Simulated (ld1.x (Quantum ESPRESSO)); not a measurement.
**Cutoff test, Nd, TM**

- Element: neodymium
- Generator: ld1.x (Quantum ESPRESSO) 7.5
- Type: norm-conserving Troullier–Martins (Kleinman–Bylander form)
- Functional: LDA (PZ)
- Relativity: scalar-relativistic
- Frozen core: [Kr] 4d10
- Valence charge: 14
- Reference configuration: 4f4 5s2 5p6 5d0 6s0 6p0 (charge +2)
- Partial waves: 5s (bound): rc 2.20 bohr; 5p (bound): rc 2.75 bohr; 4f (bound): rc 1.75 bohr; 5d (bound, empty): rc 2.90 bohr
- Local potential: the d channel
- Core correction: Bessel-smoothed model core, default radius (core density twice the valence density)

The pseudo-atom Hamiltonian at the reference potential is diagonalised in spherical Bessel functions j_l(qr) that vanish at 20 bohr, with q² up to the cutoff. All-electron valence levels (Ry): 5s -3.9429, 6s -0.9857, 5p -2.5836, 6p -0.6983, 4f -1.0920, 5d -1.0080.

Problem. How do the lowest levels (Ry) of each channel move with the cutoff, and are there ghosts?

Solution.

```tsv
cutoff (Ry)	s #1	s #2	s #3	p #1	p #2	p #3	f #1	f #2	d #1	d #2	Σ f·Δε (mRy)
8	-3.8259	-0.8598	-0.3727	-2.5564	-0.6986	-0.3256	-0.3015	-0.1744	-0.9785	-0.3680	3559.5
21	-3.9383	-0.9234	-0.3918	-2.5835	-0.7182	-0.3329	-0.3044	-0.1768	-1.0080	-0.3750	3160.7
45	-3.9428	-0.9258	-0.3924	-2.5836	-0.7182	-0.3329	-0.3120	-0.1834	-1.0080	-0.3750	3120.5
70	-3.9429	-0.9258	-0.3925	-2.5836	-0.7182	-0.3329	-0.6585	-0.2745	-1.0080	-0.3750	1734.2
120	-3.9429	-0.9258	-0.3925	-2.5836	-0.7182	-0.3329	-1.0895	-0.2860	-1.0080	-0.3750	10.1
230	-3.9429	-0.9258	-0.3925	-2.5836	-0.7182	-0.3329	-1.0920	-0.2860	-1.0080	-0.3750	0.0
400	-3.9429	-0.9258	-0.3925	-2.5836	-0.7182	-0.3329	-1.0920	-0.2860	-1.0080	-0.3750	0.0
```

Result: no extra level below or beside the all-electron valence levels (s, p, f, d tested); 10 mRy is reached at 140 Ry and 1 mRy at 180 Ry.

Its largest configuration-test error is -1642 meV.

Timing: the run behind this took 2.7 s of wall time on one thread (processor not recorded).
